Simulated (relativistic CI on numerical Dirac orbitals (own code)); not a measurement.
## Sensitivity of the levels of Mt¹⁵⁺ to α and to the nuclear radius

These numbers are calculated, not measured: Dirac-Coulomb-Breit CI, KLI orbitals optimised for each configuration, derivatives by finite differences, unscaled Slater integrals, QED left out (own radial code, finite nucleus).

CI space (outside the closed core [Xe] 4f14 5d10 6p6): 5f⁸6s², 5f¹⁰, 5f⁹6s. Levels of other configurations are missing.

With x = (α/α₀)² − 1 an excitation energy changes as ω = ω₀ + qx; K = 2q/ω₀ is the relative enhancement. Terms are leading LS components, so labels can repeat. The field-shift factor is F = δν/δ⟨r²⟩ for the transition from the lowest level.

Lowest level 5f⁸6s² ⁷F6.

```csv
Level,ω₀ (cm⁻¹),q (cm⁻¹),F (GHz/fm²)
5f⁸6s² ⁵D4,6841.0,-5038,-0.828
5f⁸6s² ⁵D2,21390.6,481,3.93
5f⁸6s² ⁷F5,27323.9,35780,19.3
5f⁸6s² ⁷F3,33218.6,34650,19.8
5f⁸6s² ⁵D0,35577.6,18200,13.3
5f⁸6s² ⁷F6,36396.7,20220,14.6
5f⁸6s² ⁷F1,41032.7,38940,22.9
5f⁸6s² ³H4,47449.4,24010,18
5f⁸6s² ⁵L10,52341.7,25530,19.6
5f⁸6s² ³I7,53038.1,24160,19.2
5f⁸6s² ⁵H5,58393.6,28500,21.8
5f⁸6s² ³K8,59265.3,25990,21
5f⁸6s² ⁵G3,61981.2,29890,23
```

At this charge energies of transitions that change n are usually good to better than 1 %, and those within a shell (Δn = 0) to a few per cent. Terms inside the open d or f shell come out 10 to 20 % too wide with unscaled integrals. Levels and lines within the n = 5 or 6 shells can be off by up to 10 % or somewhat more, and those that change n by about 2 %, since core polarisation is missing.

(1) Which transition from the lowest level has the largest |K|?

## Answers

(1) 5f⁸6s² ⁷F5 at 27323.9 cm⁻¹, K = 2.62.
